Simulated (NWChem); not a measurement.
# Al₂N₂H₄F₄; SMILES of its parts [NH2][Al]([F])[F].[NH2][Al]([F])[F]

```xyz
12

Al     0.0000     1.3850     0.0000
Al     0.0000    -1.3850     0.0000
N      0.0000     0.0000     1.3538
H     -0.8200     0.0000     1.9637
H      0.8200     0.0000     1.9637
F      1.4483     2.2072     0.0000
F     -1.4483     2.2072     0.0000
N      0.0000     0.0000    -1.3538
H     -0.8200     0.0000    -1.9637
H      0.8200     0.0000    -1.9637
F      1.4483    -2.2072     0.0000
F     -1.4483    -2.2072     0.0000
```
Atoms are numbered in this order, from 1.

Computed with NWChem. Medium grid unless said otherwise, to which SCAN and Minnesota functionals are sensitive. Structure relaxed at the PBE0/def2-SVP level. B3LYP is NWChem's, with the RPA form of VWN correlation.

Q: Order these by “orbital gap (eV)”, lowest first: OLYP/def2-SVP; B97-D/def2-SVP; B3LYP/def2-SVP; TPSSh/def2-SVP; M06/def2-SVP.

A: OLYP/def2-SVP (6.98), B97-D/def2-SVP (7.30), TPSSh/def2-SVP (8.46), B3LYP/def2-SVP (9.04), M06/def2-SVP (9.69)
